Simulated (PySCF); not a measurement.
CH₉FN₂Si₂, SMILES N[SiH2]N[SiH2]CF. Heavy atoms are numbered as in [NH2:1][SiH2:2][NH:3][SiH2:4][CH2:5][F:6]. Hydrogens are named by the atom that carries them.

Geometry: B3LYP-D3(BJ)/def2-SVP. This is a generated structure with no PubChem entry under its InChIKey; it may be hypothetical. The values are those of a single conformer.

All values below come from PySCF with ωB97X/def2-TZVP.

ESP charges are fitted to the potential on shells at 1.4 to 2.0 van der Waals radii. Atomic charges (e), one atom of each kind:

| atom | Mulliken | ESP fit | IAO | meta-Löwdin |
|---|---|---|---|---|
| N1 (NH2) | -0.65 | -1.03 | -0.87 | -0.75 |
| Si2 (SiH2) | 0.46 | 0.65 | 1.06 | 0.87 |
| N3 (NH) | -0.56 | -0.75 | -0.97 | -0.82 |
| Si4 (SiH2) | 0.34 | 0.45 | 0.95 | 0.78 |
| C5 (CH2) | -0.07 | -0.03 | -0.26 | -0.16 |
| F6 | -0.25 | -0.24 | -0.34 | -0.33 |
| H on N1 | 0.24 | 0.40 | 0.27 | 0.24 |
| H on Si2 | -0.07 | -0.12 | -0.19 | -0.16 |
| H on N3 | 0.24 | 0.38 | 0.27 | 0.24 |
| H on Si4 | -0.04 | -0.10 | -0.14 | -0.11 |
| H on C5 | 0.11 | 0.10 | 0.14 | 0.11 |

**Question.** Give the Mayer and Wiberg (Löwdin basis) orders of the bonds. (Estimate from the structure and the level; the computed values follow.)

**Answer.** 
| bond | Mayer | Wiberg |
|---|---|---|
| N1–Si2 | 1.13 | 1.55 |
| Si2–N3 | 1.07 | 1.40 |
| N3–Si4 | 1.06 | 1.39 |
| Si4–C5 | 0.93 | 1.13 |
| C5–F6 | 0.94 | 1.64 |
